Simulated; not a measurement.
Results of a calculation; reference values are marked as such.
All-electron atom: Th+ in [Rn] 5f1 7s2 (not the ground configuration).

Code: a radial shooting solver on a logarithmic mesh with Libxc functionals. Model: scalar-relativistic Kohn-Sham, PBE, spin-polarised, spherical densities, finite nucleus; open shells are filled with parallel spins first (spin-orbit coupling, left out, can overturn this in heavy ions); Fermi nuclear charge, rms radius 5.7848 fm.

Energy parts (eV):
| part | energy |
|---|---|
| total | -719285.84 |
| kinetic | 837475.17 |
| electron-nucleus | -1812813.83 |
| Hartree | 268386.75 |
| exchange-correlation | -12333.93 |

Orbitals (lengths in bohr, moments of r in powers of bohr; <r^-3> diverges for s and p1/2; r(max) is where P^2 peaks):
\begin{tabular}{lrrrrrr}
orbital & occ. & eigenvalue (eV) & <r> & <r^-3> & <r^4> & r(max) \\ \hline
1s down & 1 & -109913.3 & 0.01410 & - & 2.202e-07 & 0.008453 \\
1s up & 1 & -109913.3 & 0.01410 & - & 2.202e-07 & 0.008453 \\
2s down & 1 & -20386.82 & 0.05924 & - & 0.00003048 & 0.04996 \\
2s up & 1 & -20386.82 & 0.05924 & - & 0.00003048 & 0.04996 \\
2p down & 3 & -17073.92 & 0.05487 & 43280 & 0.00002714 & 0.04243 \\
2p up & 3 & -17073.92 & 0.05487 & 43280 & 0.00002714 & 0.04243 \\
3s up & 1 & -5111.958 & 0.1528 & - & 0.001077 & 0.1412 \\
3s down & 1 & -5111.892 & 0.1528 & - & 0.001077 & 0.1412 \\
3p up & 3 & -4186.352 & 0.1565 & 10410 & 0.001264 & 0.1434 \\
3p down & 3 & -4186.284 & 0.1565 & 10410 & 0.001264 & 0.1434 \\
3d up & 5 & -3353.030 & 0.1422 & 1179 & 0.0009741 & 0.1171 \\
3d down & 5 & -3352.978 & 0.1422 & 1179 & 0.0009741 & 0.1171 \\
4s up & 1 & -1287.308 & 0.3318 & - & 0.02208 & 0.3150 \\
4s down & 1 & -1287.264 & 0.3318 & - & 0.02208 & 0.3150 \\
4p up & 3 & -984.4859 & 0.3565 & 2701 & 0.03038 & 0.3356 \\
4p down & 3 & -984.4492 & 0.3565 & 2701 & 0.03038 & 0.3356 \\
4d up & 5 & -669.4731 & 0.3707 & 277.6 & 0.03861 & 0.3390 \\
4d down & 5 & -669.4340 & 0.3707 & 277.5 & 0.03860 & 0.3390 \\
4f up & 7 & -332.1931 & 0.3703 & 61.15 & 0.04688 & 0.2963 \\
4f down & 7 & -332.1298 & 0.3702 & 61.15 & 0.04685 & 0.2963 \\
5s up & 1 & -285.7769 & 0.6981 & - & 0.4166 & 0.6601 \\
5s down & 1 & -285.5480 & 0.6978 & - & 0.4158 & 0.6600 \\
5p up & 3 & -193.6402 & 0.7860 & 615.8 & 0.6886 & 0.7330 \\
5p down & 3 & -193.3179 & 0.7855 & 617.0 & 0.6867 & 0.7327 \\
5d up & 5 & -94.2973 & 0.9328 & 50.46 & 1.489 & 0.8355 \\
5d down & 5 & -93.8542 & 0.9319 & 50.61 & 1.484 & 0.8348 \\
6s up & 1 & -50.6691 & 1.548 & - & 10.24 & 1.421 \\
6s down & 1 & -50.1029 & 1.550 & - & 10.31 & 1.421 \\
6p up & 3 & -28.6549 & 1.895 & 99.46 & 24.17 & 1.692 \\
6p down & 3 & -28.1816 & 1.901 & 98.52 & 24.57 & 1.695 \\
7s up & 1 & -9.5887 & 3.826 & - & 386.5 & 3.440 \\
7s down & 1 & -9.4591 & 3.852 & - & 397.5 & 3.462 \\
5f up & 1 & -8.4758 & 1.666 & 4.042 & 28.74 & 1.172 \\
5f down & 0 & -7.9744 & 1.685 & 4.002 & 31.32 & 1.172 \\
\end{tabular}

The highest occupied level is 5f up at -8.476 eV. The spin density at the nucleus is -0.051 e/bohr^3 (1s 0.016, 2s -0.134, 3s -1.357, 4s 1.351, 5s -6.917, 6s 3.662, 7s 3.328). The density falls to 0.001 e/bohr^3 at r = 5.08 bohr. Summed over all electrons, <r^2> = 86.59 bohr^2, which gives a Langevin (diamagnetic) susceptibility term of -68.6 x 10^-6 cm^3/mol. The electron density at the nucleus is 5.728e+06 e/bohr^3 (large components only). Spin moment in Bohr magnetons: 1.

Timing: the calculation behind this took 0.36 s (wall time) on one thread (processor not recorded).
